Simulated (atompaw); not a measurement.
## Which change was made? (Np, PAW (atompaw))

| Quantity | Value |
| --- | --- |
| Element | Np (Z = 93) |
| Generator | atompaw 4.2.0.5 |
| Type | PAW |
| Functional | PBE |
| Relativity | scalar-relativistic |
| Frozen core | [Xe] 4f14 5d10 |
| Valence charge | 15 |
| Reference configuration | 5f4 6s2 6p6 6d1 7s2 7p0 |
| Partial waves | 6s (bound): rc 1.85 bohr; 7s (bound): rc 3.00 bohr; 6p (bound): rc 2.55 bohr; 7p (bound, empty): rc 3.00 bohr; 6d (bound): rc 3.00 bohr; 6d channel at 2.75 Ry: rc 3.00 bohr; 5f (bound): rc 3.00 bohr; 5f channel at 4.95 Ry: rc 3.00 bohr |
| Local potential | troulliermartins scheme with l = 4 at 1 Ry, radius 2.50 bohr |
| Core correction | smooth core density matched at 1.75 bohr |
| Augmentation charge | besselshape compensation charge, radius 2.70 bohr; PAW radius 3.00 bohr; waves and projectors: custom polynom vanderbiltortho |

Cutoffs, loose and tight: the cutoffs (Ry, on a coarse ladder) from which the occupation-weighted sum of valence levels, in a spherical-Bessel basis at the reference potential, stays within 10 and 1 mRy of its value at 400 Ry. They see the waves, projectors and local potential, not the compensation charge or the core.

The base gives: outcome: generated; cutoff, loose: 18 Ry; cutoff, tight: 25 Ry; bound ghosts: none.

After one change the result is: outcome: generated; cutoff, loose: 18 Ry; cutoff, tight: 30 Ry; bound ghosts: p. Which change was it?
A. all radii scaled by about 0.87 (s 1.60, p 2.22, d 2.60, f 2.60 bohr); local potential troulliermartins scheme with l = 4 at 1 Ry, radius 2.18 bohr; augmentation besselshape compensation charge, radius 2.34 bohr; PAW radius 2.60 bohr; waves and projectors: custom polynom vanderbiltortho; core correction smooth core density matched at 1.52 bohr
B. augmentation besselshape compensation charge, radius 2.70 bohr; PAW radius 3.00 bohr; waves and projectors: modrrkj vanderbiltortho
C. wave 7p (bound): rc 3.00 bohr becomes 7p (bound): rc 2.44 bohr

C. The others give: augmentation besselshape compensation charge, radius 2.70 bohr; PAW radius 3.00 bohr; waves and projectors: modrrkj vanderbiltortho → outcome: generated; cutoff, loose: 15 Ry; cutoff, tight: 21 Ry; bound ghosts: none | all radii scaled by about 0.87 (s 1.60, p 2.22, d 2.60, f 2.60 bohr); local potential troulliermartins scheme with l = 4 at 1 Ry, radius 2.18 bohr; augmentation besselshape compensation charge, radius 2.34 bohr; PAW radius 2.60 bohr; waves and projectors: custom polynom vanderbiltortho; core correction smooth core density matched at 1.52 bohr → outcome: generated; cutoff, loose: 25 Ry; cutoff, tight: 45 Ry; bound ghosts: none.

Timing: 4 timed runs behind this took 11 s of wall time each, on one thread (processor not recorded).
